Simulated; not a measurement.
Search for a first-order saddle point of C$_{4}$H$_{6}$F$_{3}$, doublet.

Input (in.yaml):

```yaml
crystal:
  periodic: [false, false, false]
  atoms:
    - {symbol: C, position_ang: [-0.667722, -0.481163, 0.049696]}
    - {symbol: C, position_ang: [0.056288, -0.684756, 1.344953]}
    - {symbol: C, position_ang: [-0.434210, -1.192120, -1.074241]}
    - {symbol: C, position_ang: [0.480791, 1.591513, -0.521276]}
    - {symbol: F, position_ang: [0.100711, 1.959569, -1.724549]}
    - {symbol: F, position_ang: [1.767642, 1.318043, -0.503518]}
    - {symbol: F, position_ang: [0.198783, 2.531814, 0.362006]}
    - {symbol: H, position_ang: [-1.572725, 0.138066, 0.092247]}
    - {symbol: H, position_ang: [1.027869, -1.176686, 1.191776]}
    - {symbol: H, position_ang: [0.225896, 0.263989, 1.875573]}
    - {symbol: H, position_ang: [-0.543434, -1.320578, 2.017739]}
    - {symbol: H, position_ang: [-1.055067, -1.068870, -1.964847]}
    - {symbol: H, position_ang: [0.415078, -1.878921, -1.145457]}
basis:
  gaussian: {orbitals: def2-TZVP}
magnetization: {spin_polarized: true, initial_magnetization: 1}
hamiltonian: {xc: pbe0, dispersion: d4}
saddle:
  f_tol: 0.01
  max_steps: 150
  mode_guess:
    - [0.2881, 0.4898, -0.1181]
    - [0.0783, 0.1476, -0.0329]
    - [0.0632, 0.1137, -0.0381]
    - [-0.1802, -0.3665, 0.0814]
    - [-0.1322, -0.2587, 0.0806]
    - [-0.1307, -0.2221, 0.0549]
    - [-0.1577, -0.3166, 0.0655]
    - [0.0996, 0.2003, -0.0332]
    - [0.0427, 0.0656, 0.0077]
    - [0.0925, 0.0332, 0.1511]
    - [-0.0638, 0.0654, -0.2298]
    - [0.0039, 0.0194, -0.0061]
    - [-0.0037, 0.0290, 0.0171]
```

An equivalent command:

```bash
dft run in.yaml --threads 3 --pin off --events-out ev --progress --plain --backend cuda --devices 0,
```

Output of the program:

```
Functional definition: PBE0
  name "PBE0"
  cite "Adamo & Barone, J. Chem. Phys. 110, 6158 (1999) doi:10.1063/1.478522"
  cite "Perdew, Burke & Ernzerhof, Phys. Rev. Lett. 77, 3865 (1996) doi:10.1103/PhysRevLett.77.3865"
  parent pbe
  parameter a = 0.25
  parameter kappa = 0.804
  parameter beta = 0.06672455060314922
  exchange = (1 - a)*pbe_x(kappa = kappa, mu = beta*pi^2/3) + a*exact_x
  correlation = pbe_c(beta = beta)
1452 factors; their error is unknown
mean field evaluation 1: about -12373.7747 eV, gradient 5.1e1 eV
mean field evaluation 2: about -12356.3528 eV, gradient 7.5e1 eV
mean field evaluation 4: about -12386.0093 eV, gradient 5.2e0 eV
mean field evaluation 8: about -12386.1964 eV, gradient 1.8e-1 eV
mean field evaluation 16: about -12386.2153 eV, gradient 5.4e-3 eV
mean field -12386.21531807 eV, -455.1850172607 hartree, gradient 1.3e-5 eV, S^2 0.776257; 0 other end points of the search recorded, 0 dependent functions left out
the calculation of the forces begins
reference -12386.21534520 eV, -455.1850182577 hartree; 29, 28 occupied and 224, 225 virtual orbitals, 1452 factors
these checks for a lower state are left out or cut short: stability, starts, cluster_reference, orbital_swaps, neighbouring_geometries, increment
1452 factors; their error is unknown
mean field -12386.21420079 eV, -455.1849762016 hartree, gradient 2.4e-6 eV, S^2 0.777492; 0 other end points of the search recorded, 0 dependent functions left out
the calculation of the forces begins
reference -12386.21422791 eV, -455.1849771983 hartree; 29, 28 occupied and 224, 225 virtual orbitals, 1452 factors
these checks for a lower state are left out or cut short: stability, starts, cluster_reference, orbital_swaps, neighbouring_geometries, increment
1452 factors; their error is unknown
mean field evaluation 32: about -12386.1956 eV, gradient 4.7e-1 eV
mean field -12386.21515149 eV, -455.1850111389 hartree, gradient 2.7e-6 eV, S^2 0.775741; 0 other end points of the search recorded, 0 dependent functions left out
the calculation of the forces begins
reference -12386.21517861 eV, -455.1850121357 hartree; 29, 28 occupied and 224, 225 virtual orbitals, 1452 factors
saddle step   1: F+E_penalty+E_count = -12386.41980254 eV  max|allowed force component| = 2.732e-1 eV/Å  curvature = -1.3397 eV/Å²  mode residual = 1.00e0 eV/Å²  Δτ_max = 0.0000 Å  (1 rotations, 3 force calls, 94 SCF iters)  cluster: 3 rotations left out, max|force component along them| = 5.683e-8 eV/Å
saddle step   2: F+E_penalty+E_count = -12386.42791718 eV  max|allowed force component| = 8.070e-2 eV/Å  curvature = -1.7713 eV/Å²  mode residual = 3.28e-1 eV/Å²  Δτ_max = 0.0239 Å  (1 rotations, 3 force calls, 94 SCF iters)  cluster: 3 rotations left out, max|force component along them| = 8.175e-8 eV/Å
saddle step   3: F+E_penalty+E_count = -12386.42913882 eV  max|allowed force component| = 4.066e-2 eV/Å  curvature = -1.9111 eV/Å²  mode residual = 4.84e-1 eV/Å²  Δτ_max = 0.0095 Å  (1 rotations, 3 force calls, 97 SCF iters)  cluster: 3 rotations left out, max|force component along them| = 7.391e-8 eV/Å
saddle step   4: F+E_penalty+E_count = -12386.42921829 eV  max|allowed force component| = 2.049e-2 eV/Å  curvature = -1.9362 eV/Å²  mode residual = 2.02e-1 eV/Å²  Δτ_max = 0.0030 Å  (1 rotations, 3 force calls, 96 SCF iters)  cluster: 3 rotations left out, max|force component along them| = 8.027e-8 eV/Å
saddle step   5: F+E_penalty+E_count = -12386.42925056 eV  max|allowed force component| = 2.514e-2 eV/Å  curvature = -2.0091 eV/Å²  mode residual = 3.13e-1 eV/Å²  Δτ_max = 0.0035 Å  (1 rotations, 3 force calls, 98 SCF iters)  cluster: 3 rotations left out, max|force component along them| = 7.889e-8 eV/Å
saddle step   6: F+E_penalty+E_count = -12386.42935478 eV  max|allowed force component| = 3.724e-2 eV/Å  curvature = -2.1788 eV/Å²  mode residual = 2.87e-1 eV/Å²  Δτ_max = 0.0062 Å  (1 rotations, 3 force calls, 95 SCF iters)  cluster: 3 rotations left out, max|force component along them| = 7.028e-8 eV/Å
saddle step   7: F+E_penalty+E_count = -12386.42959212 eV  max|allowed force component| = 1.378e-2 eV/Å  curvature = -2.3865 eV/Å²  mode residual = 4.69e-1 eV/Å²  Δτ_max = 0.0103 Å  (1 rotations, 3 force calls, 94 SCF iters)  cluster: 3 rotations left out, max|force component along them| = 6.096e-8 eV/Å
saddle step   8: F+E_penalty+E_count = -12386.42950822 eV  max|allowed force component| = 4.694e-2 eV/Å  curvature = -2.6385 eV/Å²  mode residual = 5.34e-1 eV/Å²  Δτ_max = 0.0161 Å  (1 rotations, 3 force calls, 95 SCF iters)  cluster: 3 rotations left out, max|force component along them| = 5.292e-8 eV/Å
saddle step   9: F+E_penalty+E_count = -12386.42978762 eV  max|allowed force component| = 1.619e-2 eV/Å  curvature = -2.5242 eV/Å²  mode residual = 2.37e-1 eV/Å²  Δτ_max = 0.0062 Å  (1 rotations, 3 force calls, 97 SCF iters)  cluster: 3 rotations left out, max|force component along them| = 7.702e-8 eV/Å
saddle step  10: F+E_penalty+E_count = -12386.42980433 eV  max|allowed force component| = 1.698e-2 eV/Å  curvature = -2.5106 eV/Å²  mode residual = 3.48e-1 eV/Å²  Δτ_max = 0.0010 Å  (1 rotations, 3 force calls, 97 SCF iters)  cluster: 3 rotations left out, max|force component along them| = 7.462e-8 eV/Å
saddle step  11: F+E_penalty+E_count = -12386.42987407 eV  max|allowed force component| = 1.175e-2 eV/Å  curvature = -2.4771 eV/Å²  mode residual = 1.33e-1 eV/Å²  Δτ_max = 0.0066 Å  (1 rotations, 3 force calls, 95 SCF iters)  cluster: 3 rotations left out, max|force component along them| = 7.513e-8 eV/Å
saddle step  12: F+E_penalty+E_count = -12386.42992271 eV  max|allowed force component| = 9.780e-3 eV/Å  curvature = -2.4089 eV/Å²  mode residual = 1.69e-1 eV/Å²  Δτ_max = 0.0066 Å  (1 rotations, 6 force calls, 182 SCF iters)  cluster: 3 rotations left out, max|force component along them| = 7.529e-8 eV/Å
saddle step  13: F+E_penalty+E_count = -12386.42998719 eV  max|allowed force component| = 6.634e-3 eV/Å  curvature = -2.3700 eV/Å²  mode residual = 1.31e-1 eV/Å²  Δτ_max = 0.0050 Å  (1 rotations, 6 force calls, 180 SCF iters)  cluster: 3 rotations left out, max|force component along them| = 7.555e-8 eV/Å
saddle step  14: F+E_penalty+E_count = -12386.43003238 eV  max|allowed force component| = 5.431e-3 eV/Å  curvature = -2.3973 eV/Å²  mode residual = 1.42e-1 eV/Å²  Δτ_max = 0.0069 Å  (1 rotations, 7 force calls, 209 SCF iters)  cluster: 3 rotations left out, max|force component along them| = 7.176e-8 eV/Å
saddle step  15: F+E_penalty+E_count = -12386.43010434 eV  max|allowed force component| = 3.963e-3 eV/Å  curvature = -2.3964 eV/Å²  mode residual = 1.18e-1 eV/Å²  Δτ_max = 0.0166 Å  (1 rotations, 10 force calls, 284 SCF iters)  cluster: 3 rotations left out, max|force component along them| = 6.626e-8 eV/Å
saddle step  16: F+E_penalty+E_count = -12386.43013810 eV  max|allowed force component| = 6.109e-3 eV/Å  curvature = -2.3949 eV/Å²  mode residual = 1.41e-1 eV/Å²  Δτ_max = 0.0169 Å  (1 rotations, 13 force calls, 368 SCF iters)  cluster: 3 rotations left out, max|force component along them| = 6.454e-8 eV/Å
saddle step  17: F+E_penalty+E_count = -12386.43014565 eV  max|allowed force component| = 1.148e-3 eV/Å  curvature = -2.4038 eV/Å²  mode residual = 8.73e-2 eV/Å²  Δτ_max = 0.0053 Å  (1 rotations, 8 force calls, 231 SCF iters)  cluster: 3 rotations left out, max|force component along them| = 7.030e-8 eV/Å
saddle search: the force at step 18 is within saddle.f_tol, and the search now checks the order of the point unasked, as it does wherever a lone molecule whose rigid rotations it leaves out would converge (saddle.isolated_cluster): at most 100 rotations across the mode and 202 force calls, two more next to a line or behind a second negative curvature, two more where it reads a positive, two for each turn that reads one and six more at each negative that it reads, and up to 22 at one that stands (24 where saddle.amplitude is under 0.005 Å), over each length that the point is read over (saddle.order_check: false declines the check)
saddle search: the rotation starts from a random direction (saddle.seed = 0)
saddle step  18: F+E_penalty+E_count = -12386.43014673 eV  max|allowed force component| = 6.071e-4 eV/Å  curvature = -2.2542 eV/Å² (error put at 0.0014; -2.2532 at half of saddle.amplitude)  mode residual = 9.61e-2 eV/Å²  Δτ_max = 0.0016 Å  (0 rotations, 39 force calls, 1093 SCF iters)  order check (unasked): unresolved, curvature across the mode = +0.0370 eV/Å² (33 force calls)  cluster: 3 rotations left out, max|force component along them| = 7.148e-8 eV/Å
saddle search: converged; its order check could not tell the order of the point: after 29 rotations it read +0.037 eV/Å² across the mode with a residual of 7.30e-2 eV/Å², and holds the second-lowest curvature to +0.037 eV/Å² at the most. That shows no second curvature under the negative of saddle.curvature_tol, and does not show that there is none
Total energy: -12386.43017367 eV, -455.1929130584 hartree
Atom 0 at    -0.644588    -0.458961     0.043729 Å, force     0.000207    -0.000208    -0.000064 eV/Å
Atom 1 at     0.049574    -0.687742     1.348420 Å, force    -0.000075     0.000145     0.000074 eV/Å
Atom 2 at    -0.409726    -1.183574    -1.065325 Å, force     0.000054     0.000080     0.000028 eV/Å
Atom 3 at     0.467495     1.572799    -0.524871 Å, force    -0.000250     0.000607     0.000119 eV/Å
Atom 4 at     0.028010     1.966268    -1.703906 Å, force    -0.000161    -0.000154    -0.000311 eV/Å
Atom 5 at     1.763982     1.335798    -0.574790 Å, force     0.000011    -0.000360    -0.000081 eV/Å
Atom 6 at     0.209612     2.497558     0.387534 Å, force     0.000241    -0.000287     0.000298 eV/Å
Atom 7 at    -1.537110     0.162683     0.074908 Å, force    -0.000047    -0.000008     0.000052 eV/Å
Atom 8 at     0.990631    -1.222270     1.207879 Å, force     0.000028     0.000019     0.000047 eV/Å
Atom 9 at     0.255439     0.246301     1.874823 Å, force     0.000031     0.000155    -0.000005 eV/Å
Atom 10 at    -0.585690    -1.289265     2.006171 Å, force    -0.000134    -0.000036    -0.000060 eV/Å
Atom 11 at    -1.006760    -1.057599    -1.960168 Å, force     0.000041     0.000006    -0.000046 eV/Å
Atom 12 at     0.419031    -1.882096    -1.114302 Å, force     0.000054     0.000039    -0.000051 eV/Å
Dipole moment:    -0.105112    -0.223932     0.112489 e Å

[the SCF lines of later steps are left out]
```

Time: 2.3 min of wall clock on 3 CPU threads and a share of one NVIDIA H100; the host was shared. Peak host memory: 0.93 GiB.
